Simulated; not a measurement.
Consider the substitution at a C–N bond: `C/N=C/NC` + `O[AsH][SiH3]` → `CO[AsH][SiH3]` + `CNC=N`.

Calculated with an electronic-structure code (gas phase, PBE0-D4/def2-TZVP geometries, no zero-point term in ΔE). CCSD(T)/CBS is the MP2 limit (def2-TZVPP, def2-QZVPP) plus CCSD(T) − MP2 in def2-TZVPP, frozen cores. Functionals use def2-TZVPP. For As outer-core shells are correlated without core-valence functions, which leaves a few kJ/mol of doubt a bond. Scalar relativity is left out up to krypton. One conformer a species, not always the lowest.

(1) Is it downhill or uphill in electronic energy at CCSD(T)/CBS, and by how much? (An estimate is asked.)

(2) What do these levels give: r2SCAN-D4, r2SCANh-D4, CCSD(T)/def2-SVP, SCS-MP2/def2-TZVPP, HF/CBS(def2), MP2/CBS(def2)? (Best estimate.)

Largest T1 diagnostic among the species: 0.013.

Results:

(1) Computed: Uphill: ΔE = +8.2 kcal/mol.

(2) Computed: r2SCAN-D4 8.2, r2SCANh-D4 8.3, CCSD(T)/def2-SVP 8.2, SCS-MP2/def2-TZVPP 8.3, HF/CBS(def2) 7.1, MP2/CBS(def2) 9.1 kcal/mol.

In def2-TZVPP, CCSD(T) changes the Hartree–Fock value by +0.9 kcal/mol (the triples alone add +0.0 kcal/mol) and MP2 changes it by +1.8 kcal/mol. Leaving LDA and LC-ωPBE aside and taking each functional with its dispersion term where it has one, the values, not all of them listed here, spread over 1.5 kcal/mol, from BLYP-D4 to PBE-QIDH. LDA lies +0.9 kcal/mol from PBE without D4.

Wall-clock times of runs on species here (8 to 13 atoms): BLYP-D4/def2-TZVPP single point (4 runs), 1.9 to 5.5 s each; PBE0-D4/def2-TZVP vibrational analysis (4 runs), 1.7 to 13 min each. They ran on 2 to 4 threads of various Arm Neoverse and Intel Xeon processors (where recorded). Some hosts were shared, and the program was a development build.
